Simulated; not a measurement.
Reaction (formal exchange of groups at a Ge–Ge bond): `[SiH3][GeH2][GeH2][GeH3]` + `C#CO` → `[GeH3][GeH3]` + `C#C[O][GeH2][SiH3]`

Computed with an electronic-structure code on PBE0-D4/def2-TZVP structures; ΔE is electronic, products minus reactants. CBS: MP2 limit from def2 TZ/QZ plus the TZ coupled-cluster correction, frozen cores. This one scheme is used for every species. Functionals use def2-TZVPP. B3LYP here is the variant with VWN-RPA as its local correlation; programs differ in this. HSE06 is defined as in plane-wave codes. For Ge outer-core shells are correlated without core-valence functions, which leaves a few kJ/mol of doubt a bond. Scalar relativity is left out up to krypton. Each species was taken in one conformer, which may not be the lowest.

| level | ΔE (kJ/mol) |
| --- | --- |
| B3LYP-D4 | 0.8 |
| HSE06-D4 | 13.3 |
| BLYP | -3.4 |
| CCSD/CBS(def2) | 7.2 |

Q: What does CCSD(T)/CBS give? (Best estimate.)

A: The calculation gave: +7.4 kJ/mol. The listed levels differ from it by -6.6, 5.9, -10.8, -0.2 kJ/mol.

Largest T1 diagnostic among the species: 0.013.

Leaving LDA and LC-ωPBE aside and taking each functional with its dispersion term where it has one, the values, not all of them listed here, spread over 23.9 kJ/mol, from B97M-V to HSE06-D4. At CCSD(T), def2-SVP lies −5.7 kJ/mol from the extrapolated value and def2-TZVPP −3.3 kJ/mol. In def2-TZVPP, CCSD(T) changes the Hartree–Fock value by +18.2 kJ/mol (the triples alone add +0.3 kJ/mol) and MP2 changes it by +18.3 kJ/mol.

CCSD(T)/CBS has its own doubt, a few kJ/mol and more with outer-core shells, so smaller differences from it don't rank the levels.

Wall times of runs on species here (5 to 14 atoms): LC-wPBE/def2-TZVPP single point (3 runs), 0.55 to 4 s each on 2 to 4 threads; PBE0-D4/def2-TZVP vibrational analysis (4 runs), 10 s to 4 min each on 2 to 4 threads, plus one NVIDIA H100 GPU for one of the runs. The processor was Arm Neoverse V2 (where recorded). Some hosts and some GPUs were shared with other jobs. The program was a development build.
